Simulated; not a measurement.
System: GaH2, charge 0, doublet. GaH2 (SMILES [GaH2], doublet).
B3LYP-D3(BJ)/def2-TZVP minimum from the program:
```
Ga
H 1 1.6011
H 1 1.6011 2 119.92
```
Charge 0, spin multiplicity 2.

Property: atomisation energy (electronic, to ground-state atoms), in kJ/mol. Radicals and triplets start from unrestricted determinants; spin-orbit coupling is neglected. Correlated methods leave the cores frozen (noble-gas shells, and filled d and f shells in the p block). No relativity. CBS(X,Y): correlation extrapolated as X^-3, Hartree-Fock from the larger set (Q,5: extrapolated as (X+1)exp(-9√X)). A bracket is a step between two methods taken in the basis named. For partners of very few electrons the exact lower level stands in for a higher one. The spin of H2Ga ([GaH2], doublet) was assumed, and the state is the lowest solution found for it.

CCSD(T)/CBS(cc-pVQZ,cc-pV5Z) + [CCSDT(Q) - CCSD(T)]/cc-pV5Z + [CCSDTQ - CCSDT(Q)]/cc-pVTZ gives 473.7 kJ/mol.

### Question
What does PBE/def2-TZVPD give here, and how do the other levels compare?

### Answer
PBE gives 457.5 kJ/mol, 16.2 kJ/mol below it. Differences of the others: r2SCAN/def2-TZVPD 10.8; B3LYP/def2-TZVPD -6.6; PBE0/def2-TZVPD -11.4; CCSD(T)/CBS(cc-pVQZ,cc-pV5Z) -0.5 kJ/mol. Nearer than PBE: r2SCAN/def2-TZVPD, B3LYP/def2-TZVPD, PBE0/def2-TZVPD, CCSD(T)/CBS(cc-pVQZ,cc-pV5Z).
